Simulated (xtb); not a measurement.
xtb input (GFN1-xTB):

```bash
xtb mol.xyz --gfn 1 --opt tight --chrg 0 --uhf 2
```
mol.xyz:
```
2

Sb    -0.00000000    -0.00000000    -0.03312522
H      0.00000000     0.00000000     1.68938604
```

Output:

```
-----------------------------------------------------------
     |                   =====================                   |
     |                           x T B                           |
     |                   =====================                   |
     |                         S. Grimme                         |
     |          Mulliken Center for Theoretical Chemistry        |
     |                    University of Bonn                     |
      -----------------------------------------------------------

   xtb is free software: you can redistribute it and/or modify it under
   the terms of the GNU Lesser General Public License as published by
   the Free Software Foundation, either version 3 of the License, or
   (at your option) any later version.

   xtb is distributed in the hope that it will be useful,
   but WITHOUT ANY WARRANTY; without even the implied warranty of
   MERCHANTABILITY or FITNESS FOR A PARTICULAR PURPOSE.  See the
   GNU Lesser General Public License for more details.

   Cite this work as:
   * C. Bannwarth, E. Caldeweyher, S. Ehlert, A. Hansen, P. Pracht,
     J. Seibert, S. Spicher, S. Grimme, WIREs Comput. Mol. Sci., 2020, 11,
     e01493. DOI: 10.1002/wcms.1493

   for GFN2-xTB:
   * C. Bannwarth, S. Ehlert and S. Grimme., J. Chem. Theory Comput., 2019,
     15, 1652-1671. DOI: 10.1021/acs.jctc.8b01176
   for GFN1-xTB:
   * S. Grimme, C. Bannwarth, P. Shushkov, J. Chem. Theory Comput., 2017,
     13, 1989-2009. DOI: 10.1021/acs.jctc.7b00118
   for GFN0-xTB:
   * P. Pracht, E. Caldeweyher, S. Ehlert, S. Grimme, ChemRxiv, 2019, preprint.
     DOI: 10.26434/chemrxiv.8326202.v1
   for GFN-FF:
   * S. Spicher and S. Grimme, Angew. Chem. Int. Ed., 2020, 59, 15665-15673.
     DOI: 10.1002/anie.202004239

   for ALPB and GBSA implicit solvation:
   * S. Ehlert, M. Stahn, S. Spicher, S. Grimme, J. Chem. Theory Comput.,
     2021, 17, 4250-4261. DOI: 10.1021/acs.jctc.1c00471

   for ddCOSMO and CPCM-X implicit solvation:
   * M. Stahn, S. Ehlert, S. Grimme, J. Phys. Chem. A,
     2023, XX, XXXX-XXXX. DOI: 10.1021/acs.jpca.3c04382

   for DFT-D4:
   * E. Caldeweyher, C. Bannwarth and S. Grimme, J. Chem. Phys., 2017,
     147, 034112. DOI: 10.1063/1.4993215
   * E. Caldeweyher, S. Ehlert, A. Hansen, H. Neugebauer, S. Spicher,
     C. Bannwarth and S. Grimme, J. Chem. Phys., 2019, 150, 154122.
     DOI: 10.1063/1.5090222
   * E. Caldeweyher, J.-M. Mewes, S. Ehlert and S. Grimme, Phys. Chem. Chem. Phys.
     2020, 22, 8499-8512. DOI: 10.1039/D0CP00502A

   for sTDA-xTB:
   * S. Grimme and C. Bannwarth, J. Chem. Phys., 2016, 145, 054103.
     DOI: 10.1063/1.4959605

   in the mass-spec context:
   * V. Asgeirsson, C. Bauer and S. Grimme, Chem. Sci., 2017, 8, 4879.
[...]
        11                          0.2902707               7.8987
      -------------------------------------------------------------
                  HL-Gap            0.1332020 Eh            3.6246 eV
             Fermi-level           -0.3008628 Eh           -8.1869 eV

 transition dipole moment (au) for excitation:           3           4
     X       Y       Z
   0.0000   0.0000   0.0000  total (au/Debye):    0.000   0.000
 dE (eV)             :    0.000
 oscillator strength :  0.00000E+00

 SCC (total)                   0 d,  0 h,  0 min,  0.001 sec
 SCC setup                      ...        0 min,  0.000 sec (  4.477%)
 Dispersion                     ...        0 min,  0.000 sec (  3.966%)
 classical contributions        ...        0 min,  0.000 sec (  0.558%)
 integral evaluation            ...        0 min,  0.000 sec ( 19.698%)
 iterations                     ...        0 min,  0.000 sec ( 13.328%)
 molecular gradient             ...        0 min,  0.000 sec ( 17.487%)
 printout                       ...        0 min,  0.001 sec ( 39.795%)

         :::::::::::::::::::::::::::::::::::::::::::::::::::::
         ::                     SUMMARY                     ::
         :::::::::::::::::::::::::::::::::::::::::::::::::::::
         :: total energy              -2.940933842786 Eh    ::
         :: gradient norm              0.000357148828 Eh/a0 ::
         :: HOMO-LUMO gap              3.624611046457 eV    ::
         ::.................................................::
         :: SCC energy                -2.943796313690 Eh    ::
         :: -> electrostatic           0.002823598617 Eh    ::
         :: repulsion energy           0.003036329338 Eh    ::
         :: dispersion energy         -0.000173858433 Eh    ::
         :: halogen bond corr.         0.000000000000 Eh    ::
         :: add. restraining           0.000000000000 Eh    ::
         :: total charge               0.000000000000 e     ::
         :::::::::::::::::::::::::::::::::::::::::::::::::::::

           -------------------------------------------------
          |                Property Printout                |
           -------------------------------------------------

    * Orbital Energies and Occupations

         #    Occupation            Energy/Eh            Energy/eV
      -------------------------------------------------------------
         1        2.0000           -0.7950982             -21.6357
         2        2.0000           -0.4303817             -11.7113
         3        1.0000           -0.3020906              -8.2203
         4        1.0000           -0.3020906              -8.2203 (HOMO)
         5                         -0.1688886              -4.5957 (LUMO)
         6                         -0.1043286              -2.8389
         7                         -0.1043286              -2.8389
         8                         -0.1043286              -2.8389
         9                         -0.1043286              -2.8389
        10                         -0.0425120              -1.1568
        11                          0.2902707               7.8987
      -------------------------------------------------------------
                  HL-Gap            0.1332020 Eh            3.6246 eV
             Fermi-level           -0.3008628 Eh           -8.1869 eV

  Mulliken/CM5 charges         n(s)   n(p)   n(d)
     1Sb    0.11119  0.06826   1.975  2.879  0.034
     2H    -0.11119 -0.06826   1.111  0.000  0.000

Wiberg/Mayer (AO) data.
largest (>0.10) Wiberg bond orders for each atom

 ---------------------------------------------------------------------------
     #   Z sym  total        # sym  WBO       # sym  WBO       # sym  WBO
 ---------------------------------------------------------------------------
     1  51 Sb   0.992 --     2 H    0.992
     2   1 H    0.992 --     1 Sb   0.992
 ---------------------------------------------------------------------------

Topologies differ in total number of bonds
Writing topology from bond orders to xtbtopo.mol

 dipole moment from electron density (au)
     X       Y       Z
  -0.0000  -0.0000  -0.6809  total (Debye):    1.731

           -------------------------------------------------
          |                Geometry Summary                 |
           -------------------------------------------------

      molecular mass/u    :      122.7677244
   center of mass at/Å    :        0.0000000       0.0000000      -0.0189832
  moments of inertia/u·Å² :        0.0000000E+00   0.2966053E+01   0.2966053E+01
rotational constants/cm⁻¹ :             Infinity   0.5683524E+01   0.5683524E+01

 * 1 selected distances

     #   Z          #   Z                                           value/Å
     0   0          0   0                                         0.0000000 (max)

 * 0 distinct bonds (by element types)

   Z      Z             #   av. dist./Å        max./Å        min./Å

optimized geometry written to: xtbopt.xyz

           -------------------------------------------------
          | TOTAL ENERGY               -2.940933842786 Eh   |
          | GRADIENT NORM               0.000357148828 Eh/α |
Note: The following floating-point exceptions are signalling: IEEE_DIVIDE_BY_ZERO IEEE_DENORMAL
normal termination of xtb
          | HOMO-LUMO GAP               3.624611046457 eV   |
           -------------------------------------------------

------------------------------------------------------------------------
------------------------------------------------------------------------
 total:
 SCF:
 ANC optimizer:
```
